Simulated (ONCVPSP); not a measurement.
# Np (Z = 93): one change to an ONCV potential, before and after

| Property | Result |
| --- | --- |
| Element | neptunium |
| Generator | ONCVPSP 4.0.1 |
| Type | optimised norm-conserving Vanderbilt (ONCV) |
| Functional | LDA (Perdew-Zunger) |
| Relativity | fully relativistic |
| Frozen core | [Xe] 4f14 |
| Valence charge | 25 |
| Reference configuration | 5d10 5f4 6s2 6p6 6d1 7s1 7p1 |
| Partial waves | 6s+7s: rc 2.45 bohr, ncon 4, nbas 7, qcut 5 1/bohr, 2 projectors; 6p+7p: rc 2.70 bohr, ncon 4, nbas 7, qcut 6.2 1/bohr, 3 projectors, debl 2.4 Ha; 5d+6d: rc 1.10 bohr, ncon 4, nbas 8, qcut 14.4 1/bohr, 2 projectors; 5f: rc 1.80 bohr, ncon 4, nbas 8, qcut 9.3 1/bohr, 2 projectors, debl 1.4 Ha |
| Local potential | polynomial inside 0.90 bohr (lpopt 3, dvloc0 0 Ha) |
| Core correction | Teter function fitted to the true core (icmod 2), fcfact 0.2 |

Open shells are filled in proportion to 2j + 1.

All-electron outer shells of the reference configuration (LDA (Perdew-Zunger), scalar-relativistic, ld1.x):

| shell | level (eV) | outermost node (bohr) | outermost maximum (bohr) |
| --- | --- | --- | --- |
| 5s | -327.55 | 0.37 | 0.62 |
| 5p | -218.75 | 0.40 | 0.69 |
| 5d | -106.11 | 0.42 | 0.78 |
| 6s | -51.64 | 0.76 | 1.31 |
| 6p | -25.57 | 0.87 | 1.58 |
| 5f | -5.84 | 0.43 | 1.02 |
| 7s | -5.39 | 1.70 | 3.34 |
| 6d | -3.55 | 1.05 | 2.32 |
| 7p | -1.89 | 2.16 | 4.73 |

Change: all radii but the core radius scaled by about 0.79 (s 1.94, p 2.14, d 0.88, f 1.42 bohr); local potential polynomial inside 0.72 bohr (lpopt 3, dvloc0 0 Ha).

Cutoffs: the cutoffs (Ha) at which the residual kinetic energy of the hardest occupied pseudo-wave falls to 1 and 0.1 mHa per electron; they do not see the model core or the augmentation charge, which bear on the density cutoff. Errors are all-electron minus pseudo energies relative to the spin-unpolarised reference configuration.

How do hardness, ghosts and transferability respond?

The potential gets harder (62 Ha and 78 Ha → 80 Ha and 122 Ha); both files keep a bound ghost (p, s); the lowest positive-energy flag moves from none to s at 58.7 eV; the errors of the 4 common tests hardly move. A smaller radius makes the pseudo-wave follow the all-electron one further in, where it bends more sharply, so more plane waves are needed.

```csv
quantity,base,changed
"cutoff, loose",62 Ha,80 Ha
"cutoff, tight",78 Ha,122 Ha
loose cutoff by channel,"s 8.6 Ha, p 9.9 Ha, d 62 Ha, f 35 Ha","s 12 Ha, p 13 Ha, d 80 Ha, f 44 Ha"
bound ghosts,"s, p3/2, p1/2","s, p3/2, p1/2"
GHOST(+) flags under 300 eV,none,s at 58.7 eV
"error for 5d10 5f4 6s2 6p6 6d1 7s2 7p0, meV [ΔE -3.30 eV]",-0.3,-0.1
"error for 5d10 5f4 6s2 6p6 6d1 7s1 7p0, meV [ΔE 3.75 eV]",0.0,0.0
"error for 5d10 5f4 6s2 6p6 6d1 7s0 7p0, meV [ΔE 16.31 eV]",-0.1,+0.2
"error for 5d10 5f4 6s2 6p6 6d1.5 7s1.5 7p0, meV [ΔE -2.26 eV]",-0.7,-0.6
"rms error of d²Exc/dni dnj with the model core, mHa",3.05,3.07
```

 A true bound ghost makes a file unfit for plane-wave use even where its test errors are small: the radial tests pick states by their node count and pass the ghost by.

Of two timed runs behind this, the shorter took 13 s of wall time and the longer 17 s, on one thread (processor not recorded).
